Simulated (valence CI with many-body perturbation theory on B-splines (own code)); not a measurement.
E1 transitions of Sg XCIII

Calculated by valence CI with perturbative core correlation (CI+MBPT): four valence electrons over a frozen Dirac-Fock core [Ne], radial functions for each j: 11 s, 11 p, 10 d, 8 f, 5 g, 2 h, with the one-electron correlation potential Σ1 (screened to all orders), the two-electron term Σ2, the three-electron term Σ3, Breit, model QED; selected single and double excitations, second order for the rest, scaled by the run's own slope (own B-spline code, finite nucleus).

The last digits are not significant, and no measured levels were compared; by estimate large intervals hold to a few tenths of a per cent, small ones and those within an open d or f shell to about a per cent. Among the levels kept, up to 700 cm⁻¹ of a level comes from second order outside the variational space, and about a tenth of that is noise between levels of different J, which matters for small intervals.

Lines 101 to 150 of 514 in falling wavelength, among levels below 7951.0 eV, chosen from the strongest by gf and those to the six lowest levels. Wavelengths and rates use the calculated energies. Electric multipoles are in the length gauge, E1 and E2 with the static RPA response of the core. Weak lines are less certain than strong ones. Lines between different terms over intervals too small for the method are left out, as are lines whose strength nearly cancels. The highest levels of a list are the least certain.

Levels are named by their leading jj configuration (3d3/2^4 stands for four electrons in 3d with j = 3/2), which in mixed levels can hold well under half, so a name can repeat and another be missing. Letters in brackets count levels of one name in rising energy.

| λ vac (nm) | Upper | Lower | A (s⁻¹) | S (a.u.) |
| --- | --- | --- | --- | --- |
| 1.548 | (3s 3p1/2 3p3/2 3d5/2) J=2 [d] | (3s 3p1/2 3p3/2^2) J=1 [b] | 2.56e+12 | 2.34e-02 |
| 1.547 | (3s 3p1/2 3d3/2 3d5/2) J=2 [b] | (3s 3p1/2 3p3/2 3d3/2) J=2 [c] | 1.03e+12 | 9.44e-03 |
| 1.547 | (3s^2 3p3/2 3d5/2) J=1 | (3s^2 3p3/2^2) J=0 | 2.29e+12 | 1.26e-02 |
| 1.547 | (3s 3p1/2 3d5/2^2) J=4 [b] | (3s 3p1/2 3p3/2 3d5/2) J=3 [c] | 4.44e+11 | 7.30e-03 |
| 1.547 | (3s 3p1/2 3p3/2 3d5/2) J=4 [b] | (3s 3p1/2 3p3/2^2) J=3 | 1.26e+12 | 2.07e-02 |
| 1.546 | (3s^2 3d3/2 3d5/2) J=2 | (3s^2 3p3/2 3d3/2) J=1 | 1.60e+12 | 1.46e-02 |
| 1.544 | (3s 3p3/2^2 3d5/2) J=2 [a] | (3s 3p3/2^3) J=2 | 2.94e+12 | 2.67e-02 |
| 1.542 | (3p1/2^2 3p3/2 3d5/2) J=1 | (3p1/2^2 3p3/2^2) J=0 | 1.49e+12 | 8.07e-03 |
| 1.542 | (3s 3p1/2 3d5/2^2) J=3 [b] | (3s 3p1/2 3p3/2 3d5/2) J=3 [c] | 5.36e+11 | 6.79e-03 |
| 1.542 | (3s 3p1/2 3d3/2 3d5/2) J=2 [c] | (3s 3p1/2 3p3/2 3d3/2) J=1 [c] | 6.89e+11 | 6.23e-03 |
| 1.542 | (3s 3p3/2^2 3d5/2) J=3 [b] | (3s 3p3/2^3) J=2 | 6.35e+11 | 8.04e-03 |
| 1.542 | (3s^2 3p1/2 3d5/2) J=2 | (3s^2 3p1/2 3p3/2) J=1 | 2.16e+12 | 1.95e-02 |
| 1.541 | (3s 3p1/2 3d3/2 3d5/2) J=2 [a] | (3s 3p1/2 3p3/2 3d3/2) J=1 [a] | 1.18e+12 | 1.07e-02 |
| 1.541 | (3s 3p1/2 3d5/2^2) J=3 [a] | (3s 3p1/2 3p3/2 3d5/2) J=2 [b] | 5.14e+11 | 6.51e-03 |
| 1.539 | (3s 3p1/2^2 3d5/2) J=3 | (3s 3p1/2^2 3p3/2) J=2 | 1.91e+12 | 2.41e-02 |
| 1.539 | (3s 3p1/2 3p3/2 3d5/2) J=2 [c] | (3s 3p1/2 3p3/2^2) J=1 [a] | 2.18e+12 | 1.96e-02 |
| 1.534 | (3s 3p1/2 3d3/2 3d5/2) J=3 [a] | (3s 3p1/2 3p3/2 3d3/2) J=2 [a] | 1.79e+12 | 2.24e-02 |
| 1.534 | (3s 3p1/2 3d3/2 3d5/2) J=5 | (3s 3p1/2 3p3/2 3d3/2) J=4 | 2.04e+12 | 3.99e-02 |
| 1.533 | (3p1/2^2 3p3/2 3d5/2) J=3 | (3s 3p1/2 3p3/2 3d3/2) J=2 [b] | 2.46e+12 | 3.07e-02 |
| 1.533 | (3s 3p3/2^2 3d5/2) J=2 [c] | (3s 3p3/2^3) J=1 | 4.14e+12 | 3.68e-02 |
| 1.533 | (3s^2 3d3/2 3d5/2) J=1 | (3s^2 3p3/2 3d3/2) J=1 | 1.08e+12 | 5.78e-03 |
| 1.532 | (3s 3p1/2 3d5/2^2) J=2 [a] | (3s 3p1/2 3p3/2 3d5/2) J=3 [a] | 6.07e+11 | 5.39e-03 |
| 1.532 | (3s 3p1/2 3d3/2 3d5/2) J=2 [c] | (3s 3p1/2 3p3/2 3d3/2) J=1 [b] | 1.03e+12 | 9.17e-03 |
| 1.532 | (3s 3p1/2 3p3/2 3d5/2) J=1 [c] | (3s 3p1/2 3p3/2^2) J=1 [a] | 1.42e+12 | 7.54e-03 |
| 1.532 | (3s 3p1/2 3p3/2 3d5/2) J=3 [a] | (3s 3p1/2 3p3/2^2) J=2 [a] | 2.96e+12 | 3.67e-02 |
| 1.532 | (3s^2 3d3/2 3d5/2) J=1 | (3s^2 3p3/2 3d3/2) J=0 | 1.18e+12 | 6.25e-03 |
| 1.530 | (3s 3p1/2 3d3/2 3d5/2) J=4 [b] | (3s 3p1/2 3p3/2 3d3/2) J=3 [a] | 9.13e+11 | 1.45e-02 |
| 1.528 | (3s 3p1/2 3p3/2 3d5/2) J=2 [c] | (3s 3p1/2 3p3/2^2) J=2 [b] | 7.36e+11 | 6.48e-03 |
| 1.527 | (3s 3p1/2 3p3/2 3d5/2) J=1 [b] | (3s 3p1/2 3p3/2^2) J=0 | 1.34e+12 | 7.03e-03 |
| 1.524 | (3s 3p1/2 3d3/2 3d5/2) J=1 [a] | (3s 3p1/2 3p3/2 3d3/2) J=1 [a] | 1.06e+12 | 5.54e-03 |
| 1.522 | (3s 3p1/2 3p3/2 3d5/2) J=3 [d] | (3s 3p1/2 3p3/2^2) J=2 [b] | 2.32e+12 | 2.82e-02 |
| 1.522 | (3s^2 3p3/2 3d5/2) J=3 | (3s^2 3p3/2^2) J=2 | 3.98e+12 | 4.85e-02 |
| 1.522 | (3s 3p1/2 3d3/2 3d5/2) J=4 [c] | (3s 3p1/2 3p3/2 3d3/2) J=4 | 3.15e+11 | 4.93e-03 |
| 1.522 | (3s 3p1/2 3d3/2 3d5/2) J=2 [a] | (3s 3p1/2 3p3/2 3d3/2) J=2 [a] | 8.59e+11 | 7.46e-03 |
| 1.521 | (3p1/2^2 3d5/2^2) J=4 | (3s 3p1/2 3d3/2 3d5/2) J=4 [b] | 3.68e+11 | 5.76e-03 |
| 1.521 | (3p1/2^2 3d3/2 3d5/2) J=4 | (3s 3p1/2 3d3/2^2) J=3 | 6.05e+11 | 9.45e-03 |
| 1.519 | (3s 3p1/2 3d5/2^2) J=1 [b] | (3s 3p1/2 3p3/2 3d5/2) J=1 [c] | 1.26e+12 | 6.52e-03 |
| 1.518 | (3s 3p1/2 3d3/2 3d5/2) J=1 [a] | (3s 3p1/2 3p3/2 3d3/2) J=0 | 1.21e+12 | 6.27e-03 |
| 1.517 | (3s^2 3d5/2^2) J=0 | (3s^2 3p3/2 3d5/2) J=1 | 5.35e+12 | 9.23e-03 |
| 1.517 | (3s 3p1/2 3d3/2 3d5/2) J=4 [d] | (3s 3p1/2 3p3/2 3d3/2) J=3 [c] | 1.18e+12 | 1.83e-02 |
| 1.516 | (3p1/2^2 3d5/2^2) J=2 | (3p1/2^2 3p3/2 3d5/2) J=2 | 1.88e+12 | 1.62e-02 |
| 1.515 | (3s 3p1/2 3p3/2 3d5/2) J=4 [c] | (3s 3p1/2 3p3/2^2) J=3 | 2.02e+12 | 3.12e-02 |
| 1.515 | (3s 3p1/2 3d5/2^2) J=3 [a] | (3s 3p1/2 3p3/2 3d5/2) J=3 [b] | 2.25e+12 | 2.71e-02 |
| 1.512 | (3s^2 3d3/2 3d5/2) J=4 | (3s^2 3p3/2 3d3/2) J=3 | 2.18e+12 | 3.35e-02 |
| 1.512 | (3s 3p1/2 3d5/2^2) J=2 [b] | (3s 3p1/2 3p3/2 3d5/2) J=2 [b] | 1.40e+12 | 1.20e-02 |
| 1.512 | (3s 3p1/2 3d5/2^2) J=1 [b] | (3s 3p1/2 3p3/2 3d5/2) J=2 [c] | 9.24e+11 | 4.73e-03 |
| 1.507 | (3p1/2^2 3d5/2^2) J=0 | (3p1/2^2 3p3/2 3d5/2) J=1 | 3.32e+12 | 5.60e-03 |
| 1.507 | (3s^2 3d5/2^2) J=2 | (3s^2 3p3/2 3d5/2) J=2 | 3.10e+12 | 2.62e-02 |
| 1.506 | (3s 3p1/2 3d5/2^2) J=2 [a] | (3s 3p1/2 3p3/2 3d5/2) J=2 [a] | 2.77e+12 | 2.33e-02 |
| 1.506 | (3s^2 3d5/2^2) J=4 | (3s^2 3p3/2 3d5/2) J=4 | 1.24e+12 | 1.88e-02 |

Run time: the run behind this took 2.2 min on one thread of AMD EPYC 7R43 (Zen 3). The host was shared with other jobs.
